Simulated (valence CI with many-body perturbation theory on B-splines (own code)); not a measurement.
Fr LXIV: calculated level list

Level of theory: configuration interaction combined with many-body perturbation theory (CI+MBPT): six valence electrons over a frozen Dirac-Fock core [Ar], a basis of 7 s, 7 p, 8 d, 6 f, 4 g, 1 h functions for each j, with the one-electron correlation potential Σ1 (screened to all orders), the two-electron term Σ2, the three-electron term Σ3, Breit, model QED; selected single and double excitations, second order for the rest, scaled by the run's own slope (own B-spline code, finite nucleus).

No measured spectrum was set against this ion. As an estimate, large intervals hold to a few tenths of a per cent, small ones and those within an open d or f shell to about a per cent. Core correlation moves these levels by up to 20000 cm⁻¹, and in measured spectra 5 to 20 % of such shifts remained as error; rates that hang on mixing are uncertain with them. Among the levels kept, up to 910 cm⁻¹ of a level comes from second order outside the variational space, and about a tenth of that is noise between levels of different J, which matters for small intervals. The list stops below the first excitations out of the core. Only levels of the ground parity were solved; by the run's estimate the other parity begins above the list, which can be wrong where configurations are misplaced.

Levels 1 to 25 of 25, with energies above the lowest level, (3d3/2^4 3d5/2^2) J=4. "Leading %" is the weight of the configuration and term that name the level; weights of strongly mixed levels are sums over their largest components and can fall short, and the name can then belong to a minority configuration. In the jj column 3d3/2^4 stands for four electrons in 3d with j = 3/2.

```csv
No.,Configuration,Term,J,E (cm⁻¹),Leading %,Second component,Leading jj
1,3d⁶,³F,4,0,42,25 % 3d⁶ ⁵D,3d3/2^4 3d5/2^2 (99 %)
2,3d⁶,³P,2,83115,37,22 % 3d⁶ ³D,3d3/2^4 3d5/2^2 (99 %)
3,3d⁶,³P,0,282040,58,31 % 3d⁶ ¹S,3d3/2^4 3d5/2^2 (98 %)
4,3d⁶,⁵D,3,1156300,55,29 % 3d⁶ ³F,3d3/2^3 3d5/2^3 (99 %)
5,3d⁶,⁵D,4,1159000,46,23 % 3d⁶ ³H,3d3/2^3 3d5/2^3 (99 %)
6,3d⁶,⁵D,1,1208000,42,32 % 3d⁶ ³P,3d3/2^3 3d5/2^3 (99 %)
7,3d⁶,³H,6,1228900,64,36 % 3d⁶ ¹I,3d3/2^3 3d5/2^3 (100 %)
8,3d⁶,³G,5,1233100,62,38 % 3d⁶ ³H,3d3/2^3 3d5/2^3 (100 %)
9,3d⁶,³F,2,1310800,46,26 % 3d⁶ ³P,3d3/2^3 3d5/2^3 (99 %)
10,3d⁶,³D,3,1325000,34,24 % 3d⁶ ³G,3d3/2^3 3d5/2^3 (100 %)
11,3d⁶,³P,0,1409800,57,38 % 3d⁶ ¹S,3d3/2^3 3d5/2^3 (97 %)
12,3d⁶,¹G,4,1466200,48,24 % 3d⁶ ³F,3d3/2^3 3d5/2^3 (99 %)
13,3d⁶,³P,1,1480600,73,22 % 3d⁶ ³D,3d3/2^3 3d5/2^3 (99 %)
14,3d⁶,¹D,2,1485100,27,26 % 3d⁶ ³D,3d3/2^3 3d5/2^3 (98 %)
15,3d⁶,³F,3,1487000,58,36 % 3d⁶ ¹F,3d3/2^3 3d5/2^3 (100 %)
16,3d⁶,⁵D,2,2361500,66,21 % 3d⁶ ³P,3d3/2^2 3d5/2^4 (99 %)
17,3d⁶,⁵D,0,2388500,67,31 % 3d⁶ ¹S,3d3/2^2 3d5/2^4 (99 %)
18,3d⁶,³H,4,2411300,42,34 % 3d⁶ ³F,3d3/2^2 3d5/2^4 (100 %)
19,3d⁶,⁵D,3,2443300,36,18 % 3d⁶ ³D,3d3/2^2 3d5/2^4 (98 %)
20,3d⁶,³H,5,2451100,62,38 % 3d⁶ ³G,3d3/2^2 3d5/2^4 (100 %)
21,3d⁶,¹I,6,2477000,64,36 % 3d⁶ ³H,3d3/2^2 3d5/2^4 (100 %)
22,3d⁶,³F,3,2526700,42,36 % 3d⁶ ³G,3d3/2^2 3d5/2^4 (100 %)
23,3d⁶,³D,1,2542700,51,38 % 3d⁶ ³P,3d3/2^2 3d5/2^4 (99 %)
24,3d⁶,¹G,4,2556800,48,38 % 3d⁶ ³G,3d3/2^2 3d5/2^4 (99 %)
25,3d⁶,³F,2,2576900,35,31 % 3d⁶ ³P,3d3/2^2 3d5/2^4 (99 %)
```

The ionisation energy to 3d⁵ ²D5/2 of the next ion comes out as 7013 eV (NIST: 7013 ± 19 eV (theoretical)). All 25 levels together are meant to be complete up to 2591600 cm⁻¹.

Timing: the calculation behind this needed 3.6 min of wall time on one thread of Intel Xeon at 2.3 GHz. The host was shared with other jobs.
